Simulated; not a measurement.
Reactions of C$_{4}$H$_{12}$GaN, SMILES `CC[N](C)[GaH][CH3]`.

Program: an electronic-structure code. Geometries: PBE0-D4/def2-TZVP. ΔE: electronic, gas phase. CCSD(T)/CBS adds triple-zeta CCSD(T) − MP2 to the extrapolated MP2 energy (def2 sets, frozen cores). This one scheme is used for every species. Functionals use def2-TZVPP. B3LYP here is the variant with VWN-RPA as its local correlation; programs differ in this. Elements past krypton have def2 core potentials. For Ga, Sn outer-core shells are correlated without core-valence functions, which leaves a few kJ/mol of doubt a bond. Scalar relativity is left out up to krypton. Each species was taken in one conformer, which may not be the lowest.

| reaction | CCSD(T)/CBS(def2) (eV) |
| --- | --- |
| `CC[N](C)[GaH][CH3]` + `S[SiH2]Cl` → `CCS[SiH2]Cl` + `C[NH][GaH][CH3]` | -0.15 |
| `CC[N](C)[GaH][CH3]` + H₂ → `[CH3][GaH2]` + `CCNC` | 0.46 |
| `CC[N](C)[GaH][CH3]` + `[OH][SnH3]` → `CC[O][SnH3]` + `C[NH][GaH][CH3]` | 0.24 |
| `CC[N](C)[GaH][CH3]` + H–F → `[CH3][GaH][F]` + `CCNC` | ? |
| `CC[N](C)[GaH][CH3]` + NH₃ → `[CH3][GaH][NH2]` + `CCNC` | 0.03 |

Q: Fill in the missing values. (An estimate is asked.)

A: the program gave: `CC[N](C)[GaH][CH3]` + H–F → `[CH3][GaH][F]` + `CCNC`: -0.45 eV.

Largest T1 diagnostic: 0.014, for `[OH][SnH3]`.

Wall-clock times of runs on species here: PBE0-D4/def2-TZVP vibrational analysis (11 runs), 0.15 s to 2.9 min each. They ran on 2 to 4 threads of various AMD EPYC and Arm Neoverse processors (where recorded). Some shared hosts; development build.
